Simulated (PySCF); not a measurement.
Al2Cl2F4, singlet, geometry from GFN2-xTB (such geometries of metal compounds can be far from the true shape), with bond 4-1 at 1.3 times its length; TPSS/STO-3G (PySCF).

Here is a job for PySCF.
```python
from pyscf import gto, scf, dft

mol = gto.M(
    atom='''
Al    1.45964656   -0.00886966    0.00954025
Al   -1.45964656    0.00886966   -0.00954025
Cl    0.00973733    1.60173173   -0.00065421
F     2.46346307   -0.01420448    1.88895532
F     2.25063673   -0.01426459   -1.42594686
Cl   -0.00973733   -1.60173173    0.00065421
F    -2.25063673    0.01426459    1.42594686
F    -2.23181311    0.01297337   -1.45524415
''',
    basis='sto-3g',
    verbose=4,
)

mf = dft.RKS(mol)
mf.xc = 'tpss'
mf.DIIS = scf.EDIIS
mf.kernel()
```

Q: Write the output that PySCF gives for this input, abridged.

A: 
```
PySCF version 2.14.0

[INPUT] verbose = 4
[INPUT] num. atoms = 8
[INPUT] num. electrons = 96
[INPUT] charge = 0
[INPUT] spin (= nelec alpha-beta = 2S) = 0
[INPUT] symmetry False subgroup None
[INPUT] Mole.unit = angstrom
[INPUT] Symbol           X                Y                Z      unit          X                Y                Z       unit  Magmom
[...]
nuclear repulsion = 762.077680094747
number of shells = 32
number of NR pGTOs = 168
number of NR cGTOs = 56
basis = sto-3g
ecp = {}

******** <class 'pyscf.dft.rks.RKS'> ********
method = RKS
initial guess = minao
damping factor = 0
level_shift factor = 0
DIIS = <class 'pyscf.scf.diis.EDIIS'>
diis_start_cycle = 1
diis_space = 8
diis_damp = 0
SCF conv_tol = 1e-09
SCF conv_tol_grad = None
SCF max_cycles = 50
direct_scf = True
direct_scf_tol = 1e-13
XC library pyscf.dft.libxc version 7.1.2
    S. Lehtola, C. Steigemann, M. J. T. Oliveira, and M. A. L. Marques,  SoftwareX 7, 1–5 (2018)
XC functionals = tpss
    J. Tao, J. P. Perdew, V. N. Staroverov, and G. E. Scuseria,  Phys. Rev. Lett. 91, 146401 (2003)
    J. P. Perdew, J. Tao, V. N. Staroverov, and G. E. Scuseria,  J. Chem. Phys. 120, 6898 (2004)
    J. Tao, J. P. Perdew, V. N. Staroverov, and G. E. Scuseria,  Phys. Rev. Lett. 91, 146401 (2003)
    J. P. Perdew, J. Tao, V. N. Staroverov, and G. E. Scuseria,  J. Chem. Phys. 120, 6898 (2004)
radial grids:
    Treutler-Ahlrichs [JCP 102, 346 (1995); DOI:10.1063/1.469408] (M4) radial grids

becke partition: Becke, JCP 88, 2547 (1988); DOI:10.1063/1.454033
pruning grids: <function nwchem_prune>
grids dens level: 3
symmetrized grids: False
atomic radii adjust function: <function treutler_atomic_radii_adjust>
small_rho_cutoff = 0
Set gradient conv threshold to 3.16228e-05
Initial guess from minao.
tot grids = 133168
init E= -1783.119823824
[...]
cycle= 1 E= -1782.91096387775  delta_E= 0.209  |g|= 0.95  |ddm|= 3.55
[...]
cycle= 2 E= -1772.27253072033  delta_E= 10.6  |g|= 3.88  |ddm|= 8.86
[...]
cycle= 3 E= -1780.83887081259  delta_E= -8.57  |g|= 1.27  |ddm|= 8.73
[...]
cycle= 4 E= -1782.61022250097  delta_E= -1.77  |g|= 1.03  |ddm|= 4.15
[...]
cycle= 5 E= -1782.69490853012  delta_E= -0.0847  |g|= 0.959  |ddm|= 0.367
[...]
cycle= 6 E= -1782.69490853681  delta_E= -6.7e-09  |g|= 0.959  |ddm|= 9.44e-08
[...]
cycle= 7 E= -1782.69490853601  delta_E= 8.07e-10  |g|= 0.959  |ddm|= 8.58e-09
[...]
cycle= 8 E= -1782.69490853067  delta_E= 5.33e-09  |g|= 0.959  |ddm|= 4.73e-08
[...]
[...]
[...]
cycle= 21 E= -1758.63885647142  delta_E= 6.16  |g|= 2.34  |ddm|= 12.5
[...]
cycle= 22 E= -1767.80185107572  delta_E= -9.16  |g|= 2.71  |ddm|= 11.2
[...]
cycle= 23 E= -1782.09030686945  delta_E= -14.3  |g|= 1.38  |ddm|= 7.53
[...]
cycle= 24 E= -1782.09030686863  delta_E= 8.18e-10  |g|= 1.38  |ddm|= 1.15e-08
[...]
cycle= 25 E= -1782.09030684033  delta_E= 2.83e-08  |g|= 1.38  |ddm|= 1.85e-07
[...]
cycle= 26 E= -1782.09030685308  delta_E= -1.28e-08  |g|= 1.38  |ddm|= 2.33e-07
[...]
cycle= 27 E= -1782.09030686947  delta_E= -1.64e-08  |g|= 1.38  |ddm|= 1.82e-07
[...]
cycle= 28 E= -1782.09030686946  delta_E= 3.64e-12  |g|= 1.38  |ddm|= 3.06e-11
[...]
cycle= 29 E= -1763.799912516  delta_E= 18.3  |g|= 2.23  |ddm|= 8.26
[...]
cycle= 30 E= -1756.26030110135  delta_E= 7.54  |g|=  3.6  |ddm|= 12.6
[...]
cycle= 31 E= -1767.17965353635  delta_E= -10.9  |g|= 2.62  |ddm|= 11.9
[...]
cycle= 32 E= -1782.01790482104  delta_E= -14.8  |g|= 1.44  |ddm|= 7.75
[...]
cycle= 33 E= -1782.01790482127  delta_E= -2.29e-10  |g|= 1.44  |ddm|= 1.39e-09
[...]
cycle= 34 E= -1782.01790482143  delta_E= -1.58e-10  |g|= 1.44  |ddm|= 1.15e-09
[...]
cycle= 35 E= -1782.01790482806  delta_E= -6.63e-09  |g|= 1.44  |ddm|= 4.73e-08
[...]
cycle= 36 E= -1782.01790482126  delta_E= 6.8e-09  |g|= 1.44  |ddm|= 4.86e-08
[...]
cycle= 37 E= -1782.01790482126  delta_E= -1.36e-12  |g|= 1.44  |ddm|= 5.29e-11
[...]
cycle= 38 E= -1763.73032747395  delta_E= 18.3  |g|= 2.19  |ddm|= 8.23
[...]
cycle= 39 E= -1755.64805703151  delta_E= 8.08  |g|= 4.16  |ddm|= 12.7
[...]
cycle= 40 E= -1767.16832648799  delta_E= -11.5  |g|= 2.59  |ddm|= 11.9
[...]
cycle= 41 E= -1781.96776361212  delta_E= -14.8  |g|= 1.48  |ddm|= 7.74
[...]
cycle= 42 E= -1781.96776357548  delta_E= 3.66e-08  |g|= 1.48  |ddm|= 3.59e-07
[...]
cycle= 43 E= -1781.96776361208  delta_E= -3.66e-08  |g|= 1.48  |ddm|= 3.57e-07
[...]
cycle= 44 E= -1781.96776361229  delta_E= -2.12e-10  |g|= 1.48  |ddm|= 1.81e-09
[...]
cycle= 45 E= -1781.96776361268  delta_E= -3.89e-10  |g|= 1.48  |ddm|= 1.24e-08
[...]
cycle= 46 E= -1781.96776361213  delta_E= 5.44e-10  |g|= 1.48  |ddm|= 9.34e-09
[...]
cycle= 47 E= -1763.69936049554  delta_E= 18.3  |g|= 2.18  |ddm|= 8.21
[...]
cycle= 48 E= -1755.70063194062  delta_E=    8  |g|= 4.21  |ddm|= 12.7
[...]
cycle= 49 E= -1767.17196369294  delta_E= -11.5  |g|= 2.59  |ddm|= 11.8
[...]
cycle= 50 E= -1781.97124620354  delta_E= -14.8  |g|= 1.48  |ddm|= 7.74
SCF not converged.
SCF energy = -1781.97124620354
```

Convergence was not reached.
